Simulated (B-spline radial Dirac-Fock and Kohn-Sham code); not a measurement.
**Hs²⁺: L2-M45M45 lines in intermediate coupling**

System: the Hs²⁺ ion in the configuration [Rn] 5f14 6d5 7s1 (predicted ground configuration).

Input of the calculation (task.json; shells as n, l, electrons):

```json
{"items": [{
  "Z": 108,
  "q": 2,
  "cfg": [[1, 0, 2], [2, 0, 2], [2, 1, 6], [3, 0, 2], [3, 1, 6], [3, 2, 10], [4, 0, 2], [4, 1, 6], [4, 2, 10], [4, 3, 14], [5, 0, 2], [5, 1, 6], [5, 2, 10], [5, 3, 14], [6, 0, 2], [6, 1, 6], [6, 2, 5], [7, 0, 1]],
  "A": 269,
  "rrms": 5.9666,
  "do": ["binding", "quiet", "double"]
}]}
```

Command: `python xray_run.py task.json out`

Calculated with a radial B-spline solver, using Dirac-Fock ΔSCF + Breit + QED. The two-hole levels come from diagonalising the Coulomb interaction among the jj configurations; intensities are independent-particle Coulomb rates. Kinetic energies are from the vacuum level. No correlation. Open outer shells are spectators and are not coupled to the holes.

```tsv
kinetic energy (eV)	J	leading jj holes (weight)	leading LS term (weight)
21612.2	0	M4M4 (1.00)	³P0 (0.57)
21649.1	2	M4M4 (1.00)	³F2 (0.65)
22009.9	4	M4M5 (1.00)	¹G4 (0.82)
22010.9	1	M4M5 (1.00)	³P1 (1.00)
22018.0	2	M4M5 (1.00)	³P2 (0.51)
22033.2	3	M4M5 (1.00)	³F3 (1.00)
22358.7	0	M5M5 (1.00)	¹S0 (0.57)
22390.7	2	M5M5 (1.00)	¹D2 (0.48)
22403.7	4	M5M5 (1.00)	³F4 (0.82)
```

The intensity is shared as follows: 22009.9 eV 67.3 %, 21649.1 eV 18.5 %, 22033.2 eV 8.3 %, 22390.7 eV 1.5 %, 21612.2 eV 1.4 %, 22018.0 eV 1.2 %, 22010.9 eV 0.9 %, 22403.7 eV 0.8 %, 22358.7 eV 0.1 %.

The strongest line, by its leading LS label ¹G4, lies at 22009.9 eV. The mean weight of the leading component is 1.00 in jj and 0.71 in LS coupling, so jj labels describe these levels better.

Run: 73 s of CPU time on 1 thread of Neoverse-V1 (shared host), peak memory 0.70 GiB.
